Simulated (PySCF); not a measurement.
Metal series [M(H2O)6]3+, each in one or more spin states. Gas-phase values, no solvent. One relaxed conformer stands for each flexible species; it need not be the lowest. Multiplicities are imposed; where one is given, others were not computed.

These are PySCF with TPSSh-D3(BJ)/def2-TZVP // r2SCAN-D4/def2-SVP values and carry that method's errors. All candidates: charge +3, multiplicity 1. 

| Quantity | Result |
|---|---|
| LUMO | -17.23 eV |
| HOMO | -21.35 eV |
| HOMO–LUMO gap | 4.12 eV |

**Question.** Which member has these values?
A) [Sc(H2O)6]3+
B) [Ir(H2O)6]3+
C) [Rh(H2O)6]3+

**Answer.** C, [Rh(H2O)6]3+. The others give [Sc(H2O)6]3+: -15.54 eV, -22.50 eV, 6.97 eV; [Ir(H2O)6]3+: -15.90 eV, -20.48 eV, 4.57 eV
